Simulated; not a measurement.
Consider the substitution at a C–Si bond: `C#C[Si](C)(F)F` + `CC(N)O` → `CNC(C)O` + `C#C[SiH](F)F`.

Calculated with an electronic-structure code (gas phase, PBE0-D4/def2-TZVP geometries, no zero-point term in ΔE). CBS: MP2 limit from def2 TZ/QZ plus the TZ coupled-cluster correction, frozen cores. DFT in def2-TZVPP. B3LYP here is the variant with VWN-RPA as its local correlation; programs differ in this. One conformer a species, not always the lowest.

`C#C[Si](C)(F)F`:

Cartesian coordinates in Å:
```
C -0.571 1.382 2.159
C -0.225 0.527 1.383
Si 0.279 -0.710 0.156
C 0.075 -0.143 -1.577
F -0.571 -2.026 0.406
F 1.793 -1.092 0.434
H -0.876 2.132 2.853
H 0.390 -0.921 -2.276
H -0.970 0.101 -1.779
H 0.676 0.751 -1.760
```

`CC(N)O`:

```xyz
11

C     0.120   -0.648   -1.107
C    -0.314   -0.070    0.219
N    -0.068    1.343    0.253
O     0.375   -0.818    1.218
H    -0.076   -1.720   -1.135
H    -0.411   -0.159   -1.923
H     1.194   -0.496   -1.242
H    -1.396   -0.208    0.348
H     0.926    1.531    0.189
H    -0.418    1.770    1.101
H     0.068   -0.525    2.080
```

`CNC(C)O`:

Z-matrix (Å, degrees):
```
C
N 1 1.449
H 1 1.092 2 110.5
H 1 1.091 2 109.1 3 117.7
H 1 1.102 2 113.9 3 -121.6
C 2 1.448 1 115.4 3 72.0
H 2 1.013 1 109.7 3 -167.1
O 6 1.405 2 107.9 1 174.5
C 6 1.515 2 111.5 1 -62.3
H 6 1.103 2 112.1 1 60.2
H 8 0.964 6 106.4 2 54.8
H 9 1.092 6 111.9 2 67.2
H 9 1.094 6 110.0 2 -53.4
H 9 1.091 6 109.1 2 -173.0
```

`C#C[SiH](F)F`:

```xyz
7

C     1.378    0.427    1.343
C     0.544    0.173    0.512
Si   -0.749   -0.244   -0.680
F    -1.299    1.088   -1.335
F    -0.124   -1.122   -1.838
H     2.120    0.655    2.075
H    -1.870   -0.977   -0.077
```

Problem. Is it downhill or uphill in electronic energy at CCSD(T)/CBS, and by how much? (Best estimate.)

Solution. Computed: Uphill: ΔE = +92.1 kJ/mol.

Problem. What do these levels give: ωB97M-V, PBE, r2SCAN, PBE0, B3LYP, HF/def2-TZVPP, SCS-MP2/def2-TZVPP, CCSD/def2-TZVPP, CCSD(T)/def2-TZVPP, MP2/def2-QZVPP, HF/CBS(def2), CCSD/CBS(def2)? (Estimate.)

Solution. Computed: ωB97M-V 94.9, PBE 93.1, r2SCAN 97.0, PBE0 94.0, B3LYP 91.7, HF/def2-TZVPP 86.9, SCS-MP2/def2-TZVPP 87.4, CCSD/def2-TZVPP 89.5, CCSD(T)/def2-TZVPP 89.3, MP2/def2-QZVPP 93.4, HF/CBS(def2) 86.4, CCSD/CBS(def2) 92.3 kJ/mol.

Largest T1 diagnostic among the species: 0.013.

Wall times of runs on species here (7 to 14 atoms): PBE0-D4/def2-TZVPP single point (4 runs), 2.5 to 3 s each; B97M-V/def2-TZVPP single point (3 runs), 7 to 12 s each; wB97M-V/def2-TZVPP single point (4 runs), 9 to 13 s each; MP2/def2-QZVPP single point (4 runs), 16 to 27 s each; PBE0-D4/def2-TZVP vibrational analysis (3 runs), 67 s to 2.2 min each; CCSD(T)/def2-TZVPP single point (4 runs), 29 s to 3.8 min each. They ran on 2 to 4 threads of Arm Neoverse V2 (where recorded). Some hosts were shared with other jobs. The program was a development build.
